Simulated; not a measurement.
Mo2(O2CH)4 (C4H4Mo2O8), relaxed as a singlet with RKS PBE-D4/def2-SVP, starting from the GFN2-xTB geometry. Force threshold 0.03 eV/Å.

In the def2 sets Mo takes a core potential; there is no spin–orbit coupling. The restricted singlet is unstable towards broken spin symmetry in Hartree–Fock (as tested in another run); at PBE-D4/def2-SVP this wasn't settled. The relaxation made no stability test and no search for a lower SCF solution.

Start:

```
atom    x (Å)    y (Å)    z (Å)
 Mo1  -0.7488  -0.7491  -0.5465
 Mo2   0.7486   0.7488   0.5465
  O3  -2.2329   0.2401   0.3185
  C4  -1.9938   1.2121   1.0703
  H5  -2.8534   1.7349   1.5317
  O6  -0.8432   1.6303   1.3328
  O7  -0.7849   0.5289  -2.0614
  C8  -0.1168   1.5867  -2.0145
  H9  -0.1676   2.2714  -2.8828
 O10   0.6047   1.9190  -1.0468
 O11   0.8432  -1.6301  -1.3331
 C12   1.9937  -1.2121  -1.0706
 H13   2.8534  -1.7349  -1.5319
 O14   2.2329  -0.2400  -0.3187
 O15  -0.6045  -1.9193   1.0471
 C16   0.1171  -1.5869   2.0146
 H17   0.1673  -2.2708   2.8835
 O18   0.7852  -0.5291   2.0613
```

```csv
step,energy (eV),largest force component (eV/Å),SCF passes
1,-24274.6318,3.733,24
2,-24276.2357,0.525,27
3,-24276.2966,0.644,23
4,-24276.3082,0.040,24
5,-24276.3084,0.013,25
```

Force components are those of the run's own axes.

End:

```csv
atom,x (Å),y (Å),z (Å)
Mo1,-0.6607,-0.6602,-0.4824
Mo2,0.6602,0.6611,0.4817
O3,-2.3300,0.2825,0.3567
C4,-2.0994,1.2761,1.1275
H5,-2.9634,1.8000,1.5932
O6,-0.9192,1.6938,1.3864
O7,-0.8006,0.5874,-2.1567
C8,-0.1230,1.6710,-2.1217
H9,-0.1737,2.3588,-2.9948
O10,0.6103,1.9987,-1.1270
O11,0.9187,-1.6930,-1.3868
C12,2.0991,-1.2768,-1.1261
H13,2.9633,-1.8033,-1.5885
O14,2.3295,-0.2818,-0.3571
O15,-0.6103,-1.9980,1.1261
C16,0.1235,-1.6706,2.1205
H17,0.1752,-2.3590,2.9931
O18,0.8005,-0.5867,2.1558
```

By distances, no bond broke or formed. The bond that changes most is Mo1–Mo2, from 2.38 to 2.10 Å (atoms count from 1).

No frequencies were taken in this run, so the end may be a saddle point.

Hardware: 4 threads of Arm Neoverse V1 on a shared host. Wall time 31 s.
